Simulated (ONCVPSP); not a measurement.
Cf: ONCV pseudisation with PBE, scalar-relativistic reference atom.

Input for ONCVPSP 4.0.1:

```
# ATOM AND REFERENCE CONFIGURATION
# atsym  z   nc   nv     iexc    psfile
  Cf 98.00   13    4        4      upf
#
#   n    l    f
    1    0    2.00
    2    0    2.00
    2    1    6.00
    3    0    2.00
    3    1    6.00
    3    2   10.00
    4    0    2.00
    4    1    6.00
    4    2   10.00
    4    3   14.00
    5    0    2.00
    5    1    6.00
    5    2   10.00
    5    3   10.00
    6    0    2.00
    6    1    6.00
    7    0    2.00
#
# PSEUDOPOTENTIAL AND OPTIMIZATION
# lmax
    3
#
#   l,   rc,      ep,       ncon, nbas, qcut
    0    2.25    0.00    5   10    6.10
    1    2.05    0.00    4    8    7.30
    2    1.95    0.19    4    8    4.80
    3    1.35    0.00    5   10   11.60
#
# LOCAL POTENTIAL
# lloc, lpopt,  rc(5),   dvloc0
    4    5    1.10    0.00
#
# VANDERBILT-KLEINMAN-BYLANDER PROJECTORs
# l, nproj, debl
    0    3    3.00
    1    2    0.70
    2    1    3.80
    3    1    2.80
#
# MODEL CORE CHARGE
# icmod, fcfact, rcfact
    3    4.00    1.35
#
# LOG DERIVATIVE ANALYSIS
# epsh1, epsh2, depsh
   -4.00    5.00    0.02
#
# OUTPUT GRID
# rlmax, drl
    6.00    0.01
#
# TEST CONFIGURATIONS
# ncnf
    4
# nvcnf
#   n    l    f
    4
    5    3   10.00
    6    0    2.00
    6    1    6.00
    7    0    1.00
#
    4
    5    3   10.00
    6    0    2.00
    6    1    6.00
    7    0    0.00
#
    4
    5    3    9.00
    6    0    2.00
    6    1    6.00
    7    0    0.00
#
    5
    5    3    9.00
    6    0    2.00
    6    1    6.00
    7    0    1.00
    6    2    1.00
#
```

Command:

```bash
oncvpsp.x < Cf.dat > Cf.out
```

The program printed (shortened: citation, most of the input echo, consistency checks and plot data are left out):

```
ONCVPSP  (Optimized Norm-Conservinng Vanderbilt PSeudopotential)
scalar-relativistic version 4.0.1

#   n    l    f        energy (Ha)
    1    0    2.00    -4.9918900E+03
    2    0    2.00    -9.5662518E+02
    2    1    6.00    -7.7415953E+02
    3    0    2.00    -2.4630428E+02
    3    1    6.00    -1.9645630E+02
    3    2   10.00    -1.5772721E+02
    4    0    2.00    -6.4996597E+01
    4    1    6.00    -4.8778521E+01
    4    2   10.00    -3.4032295E+01
    4    3   14.00    -1.8929902E+01
    5    0    2.00    -1.4790919E+01
    5    1    6.00    -9.6355445E+00
    5    2   10.00    -4.6465089E+00
    5    3   10.00    -1.4938133E-01
    6    0    2.00    -2.0688575E+00
    6    1    6.00    -8.8714023E-01
    7    0    2.00    -1.4597635E-01

Reference configufation results
  iterations    33
  all-electron total energy (Ha)   -3.29457445D+04

Begin loop to  construct optimized pseudo wave functions
and semi-local pseudopoentials for all angular momenta

   Wellstate for l =  0  n =  9
     eigenvalue =   2.8540
     asymptotic potential =   3.3540
     half-point radius =  4.0083

Calculating optimized projector #   1

 for l=   0

    Fraction of norm inside rc  0.974411
    Optimizing pswf for qcut=   6.09 a_B^-1,  ecut=  18.56 Ha
    Residual kinetic energy error=  3.08D-06 Ha

    Energy error per electron        Cutoff
         Ha          eV             Ha
         0.01000     0.27211       10.17
         0.00100     0.02721       13.18
         0.00010     0.00272       15.53
         0.00001     0.00027       17.39

Calculating optimized projector #   2

 for l=   0

    Fraction of norm inside rc  0.078528
    Optimizing pswf for qcut=   6.09 a_B^-1,  ecut=  18.56 Ha
    Residual kinetic energy error=  1.78D-06 Ha

    Energy error per electron        Cutoff
         Ha          eV             Ha
         0.01000     0.27211        7.41
         0.00100     0.02721       11.76
         0.00010     0.00272       14.74
         0.00001     0.00027       16.90

Calculating optimized projector #   3

 for l=   0

    Fraction of norm inside rc  0.138384
    Optimizing pswf for qcut=   6.09 a_B^-1,  ecut=  18.56 Ha
    Residual kinetic energy error=  7.22D-05 Ha

    Energy error per electron        Cutoff
         Ha          eV             Ha
         0.01000     0.27211       12.11
         0.00100     0.02721       15.64
         0.00010     0.00272       18.47
         0.00001     0.00027       33.32

WARNING wellstate: negative energy specified for n= 7 l=  1
WARNING scattering state with energy  0.25000000
WARNING will be used for the first projector

   Wellstate for l =  1  n =  7
     eigenvalue =   0.2500
     asymptotic potential =   0.7500
     half-point radius =  4.5891

Calculating optimized projector #   1

 for l=   1

    Fraction of norm inside rc  0.786378
    Optimizing pswf for qcut=   7.29 a_B^-1,  ecut=  26.61 Ha
    Residual kinetic energy error=  1.10D-07 Ha

    Energy error per electron        Cutoff
         Ha          eV             Ha
         0.01000     0.27211       12.05
         0.00100     0.02721       16.48
         0.00010     0.00272       19.88
         0.00001     0.00027       22.44

Calculating optimized projector #   2

 for l=   1

    Fraction of norm inside rc  0.095417
    Optimizing pswf for qcut=   7.29 a_B^-1,  ecut=  26.61 Ha
    Residual kinetic energy error=  1.01D-07 Ha

    Energy error per electron        Cutoff
         Ha          eV             Ha
         0.01000     0.27211        9.55
         0.00100     0.02721       15.35
         0.00010     0.00272       19.27
         0.00001     0.00027       22.22

WARNING wellstate: moderately localized bound state found for n= 6 l=  2
WARNING scattering state with energy  0.05000000
WARNING will be used for the first projector

   Wellstate for l =  2  n =  6
     eigenvalue =   0.0500
     asymptotic potential =   0.5500
     half-point radius =  4.3979

Calculating optimized projector #   1

 for l=   2

    Fraction of norm inside rc  0.268684
    Optimizing pswf for qcut=   4.80 a_B^-1,  ecut=  11.54 Ha
    Residual kinetic energy error=  1.21D-04 Ha

    Energy error per electron        Cutoff
         Ha          eV             Ha
         0.01000     0.27211        4.38
         0.00100     0.02721        5.98
         0.00010     0.00272       12.06
         0.00001     0.00027       50.24

Calculating optimized projector #   1

 for l=   3

    Fraction of norm inside rc  0.698285
    Optimizing pswf for qcut=  11.61 a_B^-1,  ecut=  67.43 Ha
    Residual kinetic energy error=  8.78D-05 Ha

    Energy error per electron        Cutoff
         Ha          eV             Ha
         0.01000     0.27211       50.85
         0.00100     0.02721       59.35
         0.00010     0.00272       67.99
         0.00001     0.00027      203.43

Construct Vanderbilt / Kleinmman-Bylander projectors

B matrix Hermiticity error, ll=   0
   1   2    2.0713E-04
   1   3    7.1065E-04
   2   3   -1.5546E-04

  Orthonormal projector coefficients  2.0066E+01  3.5076E+00  4.2762E-01

B matrix Hermiticity error, ll=   1
   1   2    1.3005E-04

  Orthonormal projector coefficients  1.2480E+01  1.0794E+00

Model core correction analysis
  based on d2Exc/dn_idn_j

d2excae - all-electron derivatives

   -1.499334D-02   -1.458679D-02   -1.085738D-02   -1.961260D-03
   -1.458665D-02   -2.161085D-02   -1.684287D-02   -1.176111D-03
   -1.085721D-02   -1.684281D-02   -1.942530D-02   -3.244063D-03
   -1.960834D-03   -1.175855D-03   -3.242983D-03   -2.561055D-02

d2excps - pseudofunction derivatives with no core correction

   -2.650231D-02   -2.223224D-02   -1.383599D-02   -2.518017D-03
   -2.223242D-02   -2.293818D-02   -1.759545D-02   -1.337009D-03
   -1.383588D-02   -1.759538D-02   -2.009749D-02   -3.314023D-03
   -2.517615D-03   -1.336749D-03   -3.312939D-03   -2.563520D-02

rms 2nd derivative error    4.116584E-03

rmatch, rhocmatch    0.9644   15.2803

Teter function model core charge with specified parameters

d2excps - pseudofunction derivatives with core correction

   -1.835814D-02   -1.667334D-02   -1.206862D-02   -2.110852D-03
   -1.667328D-02   -1.881225D-02   -1.593414D-02   -1.067299D-03
   -1.206846D-02   -1.593403D-02   -1.924771D-02   -3.226270D-03
   -2.110427D-03   -1.067038D-03   -3.225187D-03   -2.561150D-02

rms 2nd derivative error    1.426279E-03

Pseudoatom total energy -126.720385

Diagnostic tests using Vanderbilt-Kleinman-Bylander pseudopotentials
  1 or more projectors used as specified by nproj input data

   l    rcore       rmatch      e in        delta e   norm test  slope test

   0   2.2550493   2.3235174  -2.0688575   0.0000022   1.0001969   1.0001847
   0   2.2550493   2.3235174  -0.1459764   0.0000013   1.0000263   1.0000199
   0   2.2550493   2.3235174   2.8540237   0.0000109   1.0003398   1.0003398

   1   2.0615142   2.1241062  -0.8871402   0.0000095   1.0002021   1.0002243
   1   2.0615142   2.1241062   0.2500000   0.0000100   1.0002462   1.0002462

   2   1.9534599   2.0127712   0.0500000   0.0000063   1.0000034   1.0000034

   3   1.3562123   1.3973898  -0.1493813   0.0000113   1.0000067   0.9999948

 Testing for bound ghosts
   n   l    E NL Schr. Eq   E Basis Diag.   E Cutoff

       0                       -5.990105    110.40  WARNING - GHOST(-)
   1   0       -2.068855       -2.068855    110.40
   2   0       -0.145975       -0.124491    110.40

       1                       -1.199647     71.35  WARNING - GHOST(-)
   2   1       -0.887131       -0.887099     71.35

   4   3       -0.149370       -0.144991    268.36

 Testing for highly-localized positive-energy ghosts
       l    <radius>/rc     E Basis Diag.   E Cutoff

       2        0.368527        0.233860     67.19  WARNING - GHOST(+)

Test configuration 0

   n   l     f        eae           eps        diff
   1   0  2.0000-4991.89003440
   2   0  2.0000 -956.62518049
   2   1  6.0000 -774.15952533
   3   0  2.0000 -246.30427936
   3   1  6.0000 -196.45629640
   3   2 10.0000 -157.72720708
   4   0  2.0000  -64.99659712
   4   1  6.0000  -48.77852062
   4   2 10.0000  -34.03229498
   4   3 14.0000  -18.92990216
   5   0  2.0000  -14.79091877
   5   1  6.0000   -9.63554450
   5   2 10.0000   -4.64650888
   5   3 10.0000   -0.14938133   -0.14937002    1.13D-05
   6   0  2.0000   -2.06885748   -2.06885529    2.19D-06
   6   1  6.0000   -0.88714023   -0.88713073    9.50D-06
   7   0  2.0000   -0.14597635   -0.14597508    1.27D-06

    Total energies and differences
      AE_ref= -3.29457445D+04  AE_tst= -3.29457445D+04  dif=  0.00D+00
      PS_ref= -1.26720385D+02  PS_tst= -1.26720385D+02  dif=  3.69D-13
      PSP excitation error= -3.69D-13

Test configuration 1

   n   l     f        eae           eps        diff
   1   0  2.0000-4992.13373404
   2   0  2.0000 -956.86794043
   2   1  6.0000 -774.40230181
   3   0  2.0000 -246.54621775
   3   1  6.0000 -196.69822999
   3   2 10.0000 -157.96916272
   4   0  2.0000  -65.23866065
   4   1  6.0000  -49.02060317
   4   2 10.0000  -34.27436874
   4   3 14.0000  -19.17188926
   5   0  2.0000  -15.03309071
   5   1  6.0000   -9.87792572
   5   2 10.0000   -4.88927303
   5   3 10.0000   -0.39276637   -0.39283931   -7.29D-05
   6   0  2.0000   -2.31404783   -2.31385929    1.89D-04
   6   1  6.0000   -1.13187323   -1.13180169    7.15D-05
   7   0  1.0000   -0.34368911   -0.34366878    2.03D-05

    Total energies and differences
      AE_ref= -3.29457445D+04  AE_tst= -3.29455022D+04  dif=  2.42D-01
      PS_ref= -1.26720385D+02  PS_tst= -1.26477892D+02  dif=  2.42D-01
      PSP excitation error= -1.79D-04

Test configuration 2

   n   l     f        eae           eps        diff
   1   0  2.0000-4992.41630385
   2   0  2.0000 -957.14902089
   2   1  6.0000 -774.68340102
   3   0  2.0000 -246.82603906
   3   1  6.0000 -196.97804197
   3   2 10.0000 -158.24900860
   4   0  2.0000  -65.51865058
   4   1  6.0000  -49.30061492
   4   2 10.0000  -34.55436328
   4   3 14.0000  -19.45175399
   5   0  2.0000  -15.31316433
   5   1  6.0000  -10.15827247
   5   2 10.0000   -5.17010442
   5   3 10.0000   -0.67372570   -0.67398452   -2.59D-04
   6   0  2.0000   -2.59753450   -2.59711571    4.19D-04
   6   1  6.0000   -1.41302966   -1.41279718    2.32D-04

    Total energies and differences
      AE_ref= -3.29457445D+04  AE_tst= -3.29450491D+04  dif=  6.95D-01
      PS_ref= -1.26720385D+02  PS_tst= -1.26024537D+02  dif=  6.96D-01
      PSP excitation error= -4.61D-04

Test configuration 3

   n   l     f        eae           eps        diff
   1   0  2.0000-4992.98736148
   2   0  2.0000 -957.72891283
   2   1  6.0000 -775.26288163
   3   0  2.0000 -247.41505366
   3   1  6.0000 -197.56706122
   3   2 10.0000 -158.83777540
   4   0  2.0000  -66.10605142
   4   1  6.0000  -49.88763392
   4   2 10.0000  -35.14138045
   4   3 14.0000  -20.03977500
   5   0  2.0000  -15.89749894
   5   1  6.0000  -10.73893089
   5   2 10.0000   -5.74329304
   5   3  9.0000   -1.20741585   -1.21004487   -2.63D-03
   6   0  2.0000   -3.11614717   -3.12091692   -4.77D-03
   6   1  6.0000   -1.88961404   -1.88852018    1.09D-03

    Total energies and differences
      AE_ref= -3.29457445D+04  AE_tst= -3.29441122D+04  dif=  1.63D+00
      PS_ref= -1.26720385D+02  PS_tst= -1.25088052D+02  dif=  1.63D+00
      PSP excitation error= -6.91D-05

Test configuration 4

   n   l     f        eae           eps        diff
   1   0  2.0000-4992.32131161
   2   0  2.0000 -957.06368907
   2   1  6.0000 -774.59761452
   3   0  2.0000 -246.75303363
   3   1  6.0000 -196.90509231
   3   2 10.0000 -158.17551442
   4   0  2.0000  -65.44415343
   4   1  6.0000  -49.22572037
   4   2 10.0000  -34.47947079
   4   3 14.0000  -19.37817273
   5   0  2.0000  -15.23597980
   5   1  6.0000  -10.07698145
   5   2 10.0000   -5.08033758
   5   3  9.0000   -0.54686659   -0.54030767    6.56D-03
   6   0  2.0000   -2.45146681   -2.44873973    2.73D-03
   6   1  6.0000   -1.23755914   -1.23065328    6.91D-03
   7   0  1.0000   -0.37415694   -0.37308401    1.07D-03
   6   2  1.0000   -0.28384773   -0.28139792    2.45D-03

    Total energies and differences
      AE_ref= -3.29457445D+04  AE_tst= -3.29452914D+04  dif=  4.53D-01
      PS_ref= -1.26720385D+02  PS_tst= -1.26268326D+02  dif=  4.52D-01
      PSP excitation error=  1.01D-03
```

Note: ghosts flagged at negative energy: s at -163.0 eV, p at -32.6 eV; GHOST(+) flagged for d at 6.4 eV. A true bound ghost makes a file unfit for plane-wave use.

The run took about 5.2 s on one core of a shared server CPU.
